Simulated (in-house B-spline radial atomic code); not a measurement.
Ionisation energies with and without relativity, with size and susceptibility from the Dirac run. Dirac energy differences include first-order Breit, QED and recoil terms. NIST's values go from ground level to ground level; the uncertainty of those that are theory runs from under 0.1 % in few-electron ions to several per cent in heavy many-electron ones. Computed with an all-electron radial atomic-structure program (B-spline basis): non-relativistic Hartree-Fock and Dirac-Hartree-Fock, averages of the configuration (point nuclei without relativity, finite nuclei with it).

| ion | configuration | configuration after | ionisation non-relativistic (eV) | ionisation Dirac Breit and QED (eV) | tabulated value (eV) | tabulated kind | radius at density 0.001 (bohr) | diamagnetic susceptibility (10⁻⁶ cm³/mol) |
| --- | --- | --- | --- | --- | --- | --- | --- | --- |
| C | [He] 2s2 2p2 | [He] 2s2 2p1 | 9.999 | 9.995 | 11.26029 | measured | 3.634 | -11.123 |
| Pd | [Kr] 4d10 | [Kr] 4d9 | 6.669 | 6.453 | 8.336839 | measured | 3.962 | -34.041 |
| Sn | [Kr] 4d10 5s2 5p2 | [Kr] 4d10 5s2 5p1 | 6.418 | 6.366 | 7.343918 | measured | 4.786 | -49.247 |
| Sb | [Kr] 4d10 5s2 5p3 | [Kr] 4d10 5s2 5p2 | 7.669 | 7.624 | 8.608389 | measured | 4.734 | -49.711 |
| I | [Kr] 4d10 5s2 5p5 | [Kr] 4d10 5s2 5p4 | 10.297 | 10.270 | 10.45124 | measured | 4.528 | -49.108 |
| Xe | [Kr] 4d10 5s2 5p6 | [Kr] 4d10 5s2 5p5 | 11.685 | 11.668 | 12.12984 | measured | 4.414 | -48.469 |
| Pm | [Xe] 4f5 6s2 | [Xe] 4f5 6s1 | ? | ? | ? | measured | ? | ? |
| Au | [Xe] 4f14 5d10 6s1 | [Xe] 4f14 5d10 | ? | ? | ? | measured | ? | ? |
| At | [Xe] 4f14 5d10 6s2 6p5 | [Xe] 4f14 5d10 6s2 6p4 | 9.738 | 9.836 | 9.31751 | measured | 4.668 | -60.812 |
| Pu | [Rn] 5f6 7s2 | [Rn] 5f6 7s1 | ? | ? | ? | measured | ? | ? |
| Cf | [Rn] 5f10 7s2 | [Rn] 5f10 7s1 | 4.349 | 5.193 | 6.281878 | measured | 5.193 | -75.63 |
| No | [Rn] 5f14 7s2 | [Rn] 5f14 7s1 | 4.475 | 5.467 | 6.62621 | measured | 5.073 | -70.2 |
| Rf | [Rn] 5f14 6d2 7s2 | [Rn] 5f14 6d1 7s2 | 7.470 | 4.537 | 6.02 | tabulated theory | 5.05 | -70.987 |

Fill in the row of Pm.

ionisation non-relativistic (eV): 4.404; ionisation Dirac Breit and QED (eV): 4.623; tabulated value (eV): 5.58187; radius at density 0.001 (bohr): 5.4; diamagnetic susceptibility (10⁻⁶ cm³/mol): -72.918.

Fill in the row of Au.

ionisation non-relativistic (eV): 5.916; ionisation Dirac Breit and QED (eV): 7.655; tabulated value (eV): 9.225554; radius at density 0.001 (bohr): 4.285; diamagnetic susceptibility (10⁻⁶ cm³/mol): -47.484.

Fill in the row of Pu.

ionisation non-relativistic (eV): 4.207; ionisation Dirac Breit and QED (eV): 4.932; tabulated value (eV): 6.02576; radius at density 0.001 (bohr): 5.328; diamagnetic susceptibility (10⁻⁶ cm³/mol): -81.764.

Cost: 52 timed runs behind this took 0.03 to 3.6 s of wall time each (median 0.58 s), on one thread (processor not recorded).
